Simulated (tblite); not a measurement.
Compound: C₅H₈N₂O₂Si.
Cartesian coordinates in Å at the GFN2-xTB level; atoms count from 1:
```xyz
18
C5H8N2O2Si angstrom
C      3.1143    0.7291    0.1836
O      2.0925   -0.2532    0.0686
C      0.8450    0.2053    0.0503
O      0.5610    1.3941    0.1262
C     -0.1831   -0.7885   -0.0663
C     -0.2435   -2.1636   -0.1707
N     -1.5333   -2.5453   -0.2528
C     -2.2337   -1.4359   -0.2001
N     -1.4788   -0.3329   -0.0871
Si    -1.9053    1.3851    0.0216
H      3.0742    1.4203   -0.6606
H      2.9952    1.2951    1.1097
H      4.0549    0.1853    0.1869
H      0.5584   -2.8738   -0.1896
H     -3.3036   -1.4018   -0.2427
H     -1.4719    2.0647   -1.1879
H     -1.5786    1.8776    1.3493
H     -3.3724    1.2449   -0.0500
```

Level: GFN2-xTB in tblite, geometry and Hessian alike; calculated harmonic values, unscaled, isolated species. Errors from tens to a few hundred cm⁻¹ against measured bands are possible. Modes of hydrogen on silicon can be 10 to 20 % off. One conformer, not necessarily the lowest.

Harmonic wavenumbers (cm⁻¹): 59.7, 91.2, 106.0, 113.9, 147.4, 222.0, 237.4, 300.0, 355.3, 401.4, 433.9, 555.9, 569.1, 607.0, 614.3, 640.0, 719.8, 732.7, 785.6, 816.9, 841.8, 852.6, 883.2, 921.9, 988.3, 1076.6, 1099.8, 1120.5, 1141.1, 1151.2, 1226.8, 1314.6, 1347.0, 1382.5, 1392.4, 1441.1, 1443.7, 1458.8, 1533.0, 1660.6, 2177.1, 2337.6, 2360.8, 2978.9, 2989.6, 3051.0, 3177.7, 3178.4.

A = 1808, B = 996.5, C = 650.4 MHz; mass 156.036 u (most abundant isotopes); point group Cs, symmetry number 1.

What is the zero-point energy?

½Σν̃ = 27519 cm⁻¹ = 329.20 kJ/mol.

What is S at 500 K and 1 bar for an ideal gas of classical rigid rotors and harmonic oscillators?

Translation 182.59, rotation 131.95, vibration 214.63: S = 529.2 J/(mol K).

And Cp and H(500 K) − H(0)?

Cp = 245.63 J/(mol K), of which vibrations give 212.37 (their classical limit is 48 R = 399.1); H(500 K) − H(0) = 72.38 kJ/mol without the zero-point energy, 55.75 from vibrations.

How do the functions run with temperature in this model?

| T (K) | S (J/(mol K)) | Cp (J/(mol K)) | H − H(0) (kJ/mol) | G − H(0) (kJ/mol) | ln q(vib) |
| --- | --- | --- | --- | --- | --- |
| 100 | 295.6 | 80.5 | 5.49 | -24.07 | 1.55 |
| 200 | 364.6 | 124.1 | 15.70 | -57.23 | 4.25 |
| 300 | 423.6 | 169.6 | 30.40 | -96.68 | 6.97 |
| 800 | 661.3 | 314.8 | 157.51 | -371.50 | 20.14 |
| 1000 | 734.7 | 343.0 | 223.46 | -511.27 | 24.89 |

q(vib) and H(0) count from the zero-point level.

Blend soft modes into free rotors: weight 1/[1 + (100 cm⁻¹/ν̃)⁴] for the oscillator and the rest for a rotor with moment μB/(μ + B), μ = h/(8π²ν), B = 10⁻⁴⁴ kg m². What vibrational entropy results?

201.66 J/(mol K) in place of 214.63, which changes −T·S at 500 K by +6.49 kJ/mol.

What must be added to the electronic energy to get the Gibbs energy at 500 K and 1 bar?

ZPE + [H(500 K) − H(0)] − T·S = 329.20 + 72.38 − 264.58 = 137.00 kJ/mol.

Hindered rotation and anharmonicity are outside this model. Other conformers, if any are populated, would add a mixing term that is left out.

The run took 0.61 s wall on Arm Neoverse V2, one thread (shared host). This covers the Hessian and the dipole derivatives.
